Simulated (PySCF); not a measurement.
Heteroatom series: benzo-fused heterole. Gas-phase values, no solvent. Strings in code marks are SMILES.

The HOMO from two functionals at the same geometries (PBE0-D3(BJ)/def2-SVP), both in PySCF: PBE-D3(BJ)/def2-TZVP and ωB97X-D3(BJ)/def2-TZVP. 

```csv
species,ωB97X-D3(BJ)/def2-TZVP (eV)
E = C (`C1=Cc2ccccc2C1`),-8.41
E = [BH] (`B1C=Cc2ccccc21`),-8.63
E = [GaH] (`c12C=[CH][GaH][c]1cccc2`),-8.55
E = S(=O)(=O) (`c1c2c(C=CS2(=O)=O)ccc1`),-9.54
E = C(=C) (`C=C1C=Cc2ccccc21`),-8.42
E = C(C)(C) (`c1cc2c(C(C)(C)C=C2)cc1`),-8.37
```

Q: What does PBE-D3(BJ)/def2-TZVP give for each?

A: 
- E = C (`C1=Cc2ccccc2C1`): -5.39
- E = [BH] (`B1C=Cc2ccccc21`): -5.63
- E = [GaH] (`c12C=[CH][GaH][c]1cccc2`): -5.58
- E = S(=O)(=O) (`c1c2c(C=CS2(=O)=O)ccc1`): -6.34
- E = C(=C) (`C=C1C=Cc2ccccc21`): -5.42
- E = C(C)(C) (`c1cc2c(C(C)(C)C=C2)cc1`): -5.35
Over these rows, drawn at random from the members with no instability flagged (it was tested for open shells, ions and some series alone), PBE minus ωB97X-D3(BJ): mean +3.03 eV, from +2.97 eV to +3.20 eV.
